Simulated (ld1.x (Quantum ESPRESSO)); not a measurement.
Sm: ultrasoft pseudisation with revPBE, scalar-relativistic reference atom.

The input file (ld1.x (Quantum ESPRESSO) 7.5):

```
&input
   title='Sm', zed=62., rel=1, dft='REVPBE', iswitch=3,
   config='[Xe] 4f5 5d1 6s2 6p0',
   nld=4, rlderiv=2.75, eminld=-5.0, emaxld=5.0, deld=0.02
 /
 &inputp
   pseudotype=3, tm=.true., lloc=-1, rcloc=2.40,
   nlcc=.true., new_core_ps=.true., rcore=1.05,
   which_augfun='PSQ', rmatch_augfun=0.95,
   file_pseudopw='Sm.UPF', file_wfcaegen='ae.wfc', file_wfcncgen='nc.wfc', file_beta='beta', file_chi='chi', file_wfcusgen='us.wfc'
 /
8
5S  1  0   2.00   0.00  1.80  2.05  0.0
6S  2  0   2.00   0.00  1.80  2.05  0.0
5P  2  1   6.00   0.00  2.15  2.45  0.0
6P  3  1   0.00   0.00  2.15  2.45  0.0
5D  3  2   1.00   0.00  1.85  2.55  0.0
5D  3  2   0.00   0.60  1.85  2.55  0.0
4F  4  3   5.00   0.00  1.25  1.65  0.0
4F  4  3   0.00  -0.15  1.25  1.65  0.0
 &test
   configts(1)='4f5 5s2 5p6 5d1 6s2 6p0'
 /
```

Command:

```bash
ld1.x < Sm.in > Sm.out
```

Resulting log (shortened: banner, matrices, multipoles, cross overlaps and the repeated all-electron block are left out):

```
Program LD1 v.7.5
     --------------------------- All-electron run ----------------------------

     Sm
     scalar relativistic calculation

     atomic number is 62.00
     dft =REVPBE   lsd =0 sic =0 latt =0  beta=0.20 tr2=1.0E-14
     Exchange-correlation= REVPBE
                           (   1   4   4   4   0   0   0)
     mesh =1259 r(mesh) =  99.27220 a.u. xmin = -7.00 dx = 0.01250
     1 Ry =  13.60569312 eV, c = 137.03599908

     n l     nl                  e(Ry)          e(Ha)          e(eV)
     1 0     1S 1( 2.00)     -3431.4903     -1715.7451    -46687.8038
     2 0     2S 1( 2.00)      -561.1563      -280.5782     -7634.9209
     2 1     2P 1( 6.00)      -500.5538      -250.2769     -6810.3818
     3 0     3S 1( 2.00)      -123.3959       -61.6980     -1678.8868
     3 1     3P 1( 6.00)      -104.4564       -52.2282     -1421.2012
     4 0     4S 1( 2.00)       -24.9337       -12.4669      -339.2408
     4 1     4P 1( 6.00)       -18.7004        -9.3502      -254.4324
     3 2     3D 1(10.00)       -78.8383       -39.4191     -1072.6495
     5 0     5S 1( 2.00)        -3.4332        -1.7166       -46.7106
     5 1     5P 1( 6.00)        -1.9106        -0.9553       -25.9947
     4 2     4D 1(10.00)        -9.9558        -4.9779      -135.4558
     4 3     4F 1( 5.00)        -0.5834        -0.2917        -7.9378
     5 2     5D 1( 1.00)        -0.1984        -0.0992        -2.6999
     6 0     6S 1( 2.00)        -0.2903        -0.1452        -3.9498
     6 1     6P 1( 0.00)        -0.0973        -0.0486        -1.3235

     final scf error:  2.1E-15 reached in  33 iterations

     Etot =  -20854.786983 Ry,  -10427.393491 Ha, -283743.831834 eV

     Ekin =   22294.624468 Ry,   11147.312234 Ha,  303333.818804 eV
     Encl =  -50743.227324 Ry,  -25371.613662 Ha, -690396.779040 eV
     Eh   =    8064.209956 Ry,    4032.104978 Ha,  109719.165936 eV
     Exc  =    -470.394083 Ry,    -235.197041 Ha,   -6400.037535 eV

     normalization and overlap integrals

     s(1S/1S) =  1.000000  <r> =   0.0227  <r2> =    0.0007  r(max) =   0.0144
     s(2S/2S) =  1.000000  <r> =   0.0970  <r2> =    0.0111  r(max) =   0.0819
     s(2P/2P) =  1.000000  <r> =   0.0855  <r2> =    0.0089  r(max) =   0.0662
     s(3S/3S) =  1.000000  <r> =   0.2549  <r2> =    0.0742  r(max) =   0.2341
     s(3P/3P) =  1.000000  <r> =   0.2533  <r2> =    0.0743  r(max) =   0.2283
     s(4S/4S) =  1.000000  <r> =   0.5783  <r2> =    0.3773  r(max) =   0.5408
     s(4P/4P) =  1.000000  <r> =   0.6119  <r2> =    0.4256  r(max) =   0.5615
     s(3D/3D) =  1.000000  <r> =   0.2310  <r2> =    0.0628  r(max) =   0.1869
     s(5S/5S) =  1.000000  <r> =   1.3875  <r2> =    2.1638  r(max) =   1.2497
     s(5P/5P) =  1.000000  <r> =   1.6177  <r2> =    2.9710  r(max) =   1.4160
     s(4D/4D) =  1.000000  <r> =   0.6675  <r2> =    0.5166  r(max) =   0.5830
     s(4F/4F) =  1.000000  <r> =   0.9248  <r2> =    1.1275  r(max) =   0.6052
     s(5D/5D) =  1.000000  <r> =   2.8625  <r2> =   10.1038  r(max) =   2.0095
     s(6S/6S) =  1.000000  <r> =   4.1139  <r2> =   19.2265  r(max) =   3.5267
     s(6P/6P) =  1.000000  <r> =   5.8034  <r2> =   38.9871  r(max) =   4.6430

     ------------------------ End of All-electron run ------------------------

     --------------------- Generating US pseudopotential ---------------------

      Generating local potential from pseudized AE potential:
      Matching radius rcloc =   2.4000

      Local pseudo, rcloc= 2.394 Estimated cut-off energy=     4.40 Ry

      Computing core charge for nlcc:

       r > 1.06 : true rho core
      Core charge pseudized with two Bessel functions
      Integrated core pseudo-charge :  18.36
      Wfc-us  5S rcutus= 2.060  Estimated cut-off energy=    12.76 Ry
      Wfc-us  6S rcutus= 2.060  Estimated cut-off energy=    25.04 Ry
      Wfc-us  5P rcutus= 2.454  Estimated cut-off energy=    14.11 Ry
      Wfc-us  6P rcutus= 2.454  Estimated cut-off energy=    25.71 Ry
      Wfc-us  5D rcutus= 2.580  Estimated cut-off energy=    17.04 Ry
      Wfc-us  5D rcutus= 2.580  Estimated cut-off energy=    20.57 Ry
      Wfc-us  4F rcutus= 1.645  Estimated cut-off energy=    59.19 Ry
      Wfc-us  4F rcutus= 1.645  Estimated cut-off energy=    71.29 Ry

     Q pseudized with Bessel functions
     Expected ecutrho=     880.2766 due to l1=  2   l2=  3

     ------------------- End of pseudopotential generation -------------------

     Computing logarithmic derivative in   2.76388
     Computing logarithmic derivative in   2.76388
     Computing the partial wave expansion
     R is outside the sphere for l=    0 j= 0.00
     R is outside the sphere for l=    0 j= 0.00
     R is outside the sphere for l=    1 j= 0.00
     R is outside the sphere for l=    1 j= 0.00
     R is outside the sphere for l=    2 j= 0.00
     R is outside the sphere for l=    2 j= 0.00
     R is outside the sphere for l=    3 j= 0.00
     R is outside the sphere for l=    3 j= 0.00

     ---------------------- Testing the pseudopotential ----------------------

     Sm
     scalar relativistic calculation

     atomic number is 62.00   valence charge is 16.00
     dft =REVPBE   lsd =0 sic =0 latt =0  beta=0.20 tr2=1.0E-14
     mesh =1259 r(mesh) =  99.27220 xmin = -7.00 dx = 0.01250

     n l     nl             e AE (Ry)        e PS (Ry)    De AE-PS (Ry)
     4 3     4F   1( 5.00)       -0.58342       -0.58334       -0.00008
     1 0     5S   1( 2.00)       -3.43317       -3.43312       -0.00005
     2 1     5P   1( 6.00)       -1.91058       -1.91054       -0.00004
     3 2     5D   1( 1.00)       -0.19844       -0.19842       -0.00002
     2 0     6S   1( 2.00)       -0.29030       -0.29030       -0.00001
     3 1     6P   1( 0.00)       -0.09727       -0.09727       -0.00000

     eps = 1.0E-15  iter =  6

     Etot =  -20854.786983 Ry,  -10427.393491 Ha, -283743.831834 eV
     Etotps =  -217.233448 Ry,    -108.616724 Ha,   -2955.611633 eV

     Ekin =      39.682428 Ry,      19.841214 Ha,     539.906936 eV
     Encl =    -333.646092 Ry,    -166.823046 Ha,   -4539.486335 eV
     Ehrt =     145.625973 Ry,      72.812986 Ha,    1981.342293 eV
     Ecxc =     -80.386041 Ry,     -40.193020 Ha,   -1093.707802 eV
     (Ecc =     -53.021494 Ry,     -26.510747 Ha,    -721.394176 eV)
     Epseu=      11.490284 Ry,       5.745142 Ha,     156.333275 eV

     ---------------------- End of pseudopotential test ----------------------
```

The ghost test of this file was not conclusive. Its overlap operator is not positive definite in a basis up to 400 Ry (lowest eigenvalue s -1.60, p -0.30), so the file is unfit for use: the generalised eigenproblem breaks down once the basis is large enough, and its test numbers describe a broken file.

Generation and configuration tests took about 1.6 s on one core of a shared server CPU.

Transferability test of the new file with ld1.x, input:

```
&input
   title='Sm', zed=62., rel=1, dft='REVPBE', iswitch=2,
   config='[Xe] 4f5 5d1 6s2 6p0'
 /
 &test
   file_pseudo='Sm.UPF', nconf=8,
   configts(1)='4f5 5s2 5p6 5d1 6s2 6p0',
   configts(2)='4f6 5s2 5p6 5d0 6s2 6p0',
   configts(3)='4f6 5s2 5p6 5d0 6s1 6p0',
   configts(4)='4f6 5s2 5p6 5d0 6s0 6p0',
   configts(5)='4f6 5s2 5p6 5d1 6s1 6p0',
   configts(6)='4f6 5s2 5p6 5d0 6s1 6p1',
   configts(7)='4f6 5s2 5p5 5d0 6s2 6p0',
   configts(8)='4f5 5s2 5p6 5d0 6s0 6p0'
 /
```

```bash
ld1.x < Sm.test.in > Sm.test.out
```

Pseudopotential blocks of its output, shortened (energy terms left out):

```
     ---------------------- Testing the pseudopotential ----------------------

     n l     nl             e AE (Ry)        e PS (Ry)    De AE-PS (Ry)
     4 3     4F   1( 5.00)       -0.58342       -0.58334       -0.00008
     1 0     5S   1( 2.00)       -3.43317       -3.43312       -0.00005
     2 1     5P   1( 6.00)       -1.91058       -1.91054       -0.00004
     3 2     5D   1( 1.00)       -0.19844       -0.19842       -0.00002
     2 0     6S   1( 2.00)       -0.29030       -0.29030       -0.00001
     3 1     6P   1( 0.00)       -0.09727       -0.09727       -0.00000

     eps = 1.0E-15  iter =  6

     Etot =  -20854.786983 Ry,  -10427.393491 Ha, -283743.831834 eV
     Etotps =  -217.233448 Ry,    -108.616724 Ha,   -2955.611633 eV

     ---------------------- End of pseudopotential test ----------------------
```

The test run then stopped with an error in chargeps: “negative rho”.
